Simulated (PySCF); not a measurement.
## Spin states and ions at one geometry of [Tl(OCH3)2]−

PySCF 2.14.0, RKS B3LYP, Tl def2-SVP with ECP60, O def2-SVP, C def2-SVP, H def2-SVP; non-relativistic Hamiltonian with scalar-relativistic core potentials where named; density fitting; no spin-orbit coupling; singlets restricted, open shells unrestricted. The geometry is relaxed for charge -1, singlet, vacuum:

```xyz
11

Tl    0.0000    0.0000   -0.4915
O     1.7707    0.0693    0.9405
C     1.8954    0.0622    2.2959
H     2.9024   -0.3108    2.6430
H     1.7993    1.0740    2.7837
H     1.1568   -0.5771    2.8474
O    -1.7707   -0.0693    0.9405
C    -1.8954   -0.0622    2.2959
H    -2.9024    0.3108    2.6430
H    -1.7993   -1.0740    2.7837
H    -1.1568    0.5771    2.8474
```

Energies count from the relaxed state; an electron taken off or put on is at rest in vacuum. Charges and spins are Mulliken's.

| state | energy (eV) | spin squared | charge on Tl1 (e) | spin on Tl1 (e) | dipole about the centre of mass (D) |
| --- | --- | --- | --- | --- | --- |
| charge -1, singlet, vacuum | 0.00 | 0.00 | 0.15 | 0.00 | 3.65 |
| charge 0, doublet, vacuum | 2.96 | 0.77 | 0.42 | -0.06 | 1.60 |

Question: What does the state charge -1, triplet, vacuum give?

Answer: energy (eV) 3.33, spin squared 2.01, charge on Tl1 (e) -0.18, spin on Tl1 (e) 1.31, dipole about the centre of mass (D) 1.31.

With an electron taken off (doublet) the charges change, summed by element, by Tl +0.27 e, O +0.33 e, C -0.17 e, H +0.57 e. The vertical ionisation energy is 2.96 eV, against −ε(HOMO) = 1.03 eV of the relaxed state. The level lies 1.9 eV too high, as is usual for semilocal functionals and global hybrids, which keep a self-interaction error.

Open shells may have lower solutions than those found. Hard to converge, so the more doubtful: charge 0, doublet, vacuum. The basis has no diffuse functions, which an anion needs.

Timing: 4 timed runs behind this (inputs of 11 atoms) needed 11 to 44 s of wall time each, on 2 threads of Arm Neoverse V1. The hosts were shared with other jobs, which can slow a run.
